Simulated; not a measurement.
Species: Hf55+. Configuration: [Ne] 3s1.5 3p5 4s0.5 (fractional occupations, a model configuration).

All-electron calculation, scalar-relativistic Kohn-Sham, r2SCAN, spin-unpolarised, spherical densities, finite nucleus; meta-GGA in the generalised Kohn-Sham scheme; Fermi nuclear charge, rms radius 5.347 fm. Program: a radial shooting solver on a logarithmic mesh with Libxc functionals.

Energy parts (hartree):
part                       energy
total                 -11911.9915
kinetic                13305.3510
electron-nucleus      -26368.0134
Hartree                 1313.9054
exchange-correlation    -163.2346

Orbitals (lengths in bohr, moments of r in powers of bohr; r(max) is where P^2 peaks):
orbital  occ.  eigenvalue (hartree)   r(max)  <1/r>      <r^2>
1s          2             -2551.598  0.01190  83.79  0.0004950
2s          2             -556.3965  0.06772  19.79   0.007470
2p          6             -507.1478  0.05534  18.02   0.006112
3s        1.5             -218.3107   0.1832  7.924    0.04271
3p          5             -203.4805   0.1789  7.399    0.04178
4s        0.5             -114.0507   0.3678  4.139     0.1501

The highest occupied level is 4s at -3103.5 eV. The density falls to 0.001 e/bohr^3 at r = 0.79 bohr. The electron density at the nucleus is 1.276e+06 e/bohr^3 (large components only).

Timing: the run behind this took 0.05 s (wall time) on one thread (processor not recorded).
